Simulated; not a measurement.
Reactions of C3H11GaSi (`C[Si](C)(C)[GaH2]`).

Computed with an electronic-structure code on PBE0-D4/def2-TZVP structures; ΔE is electronic, products minus reactants. CBS: MP2 limit from def2 TZ/QZ plus the TZ coupled-cluster correction, frozen cores. This one scheme is used for every species, atoms too. No spin–orbit coupling; open shells (•) take unrestricted orbitals. Spin–orbit coupling would lower the free atoms: a little for C, Si; clearly for Ga. For Ga, Li, Se outer-core shells are correlated without core-valence functions, so the limit isn't a true one: a few kJ/mol of doubt a bond, and 10 to 20 or more in all where bonds break to atoms. Scalar relativity is left out up to krypton. One conformer a species, not always the lowest.

| reaction | MP2/CBS(def2) (eV) |
| --- | --- |
| `C[Si](C)(C)[GaH2]` → 3 C• + Ga• + 11 H• + Si• | 57.58 |
| `C[Si](C)(C)[GaH2]` → `C[Si]C` + `[CH3][GaH2]` | 2.68 |
| `C[Si](C)(C)[GaH2]` + H–F → `[F][GaH2]` + trimethylsilane | -0.95 |
| `C[Si](C)(C)[GaH2]` + H–F → `C[Si](C)(C)F` + `[GaH3]` | -1.47 |
| `C[Si](C)(C)[GaH2]` + NH₃ → `C[Si](C)(C)N` + `[GaH3]` | -0.48 |
| `C[Si](C)(C)[GaH2]` + CH₃NH₂ → `C[NH][GaH2]` + trimethylsilane | -0.62 |
| `C[Si](C)(C)[GaH2]` + `[Li][OH]` → `[Li][O][Si](C)(C)C` + `[GaH3]` | -1.34 |
| `C[Si](C)(C)[GaH2]` + `Cl[Si](Cl)(Cl)[SeH]` → `C[Si](C)(C)[Se][Si](Cl)(Cl)Cl` + `[GaH3]` | -1.01 |
| `C[Si](C)(C)[GaH2]` + H–F → `C[Si](C)(F)[GaH2]` + CH₄ | -1.45 |
| `C[Si](C)(C)[GaH2]` + HCl → chlorotrimethylsilane + `[GaH3]` | -1.20 |

(1) Give the CCSD(T)/CBS values in the same order. (Estimate.)

Largest T1 diagnostic: 0.015, for `C[NH][GaH2]`.

Results:

(1) Computed: 57.49, 2.55, -0.93, -1.47, -0.45, -0.57, -1.34, -0.87, -1.48, -1.11 eV.

Wall-clock times of runs on species here (2 to 18 atoms): PBE0-D4/def2-TZVP relaxation (20 runs), 0.65 to 42 s each on 2 to 8 threads, plus one NVIDIA H100 GPU for 4 of the runs; PBE0-D4/def2-TZVP vibrational analysis (18 runs), 1.2 s to 4.7 min each on 2 to 8 threads, plus one NVIDIA H100 GPU for 2 of the runs. They ran on various AMD EPYC, Arm Neoverse and Intel Xeon processors (where recorded). Some hosts and some GPUs were shared, so the times are rough. The program was a development build.
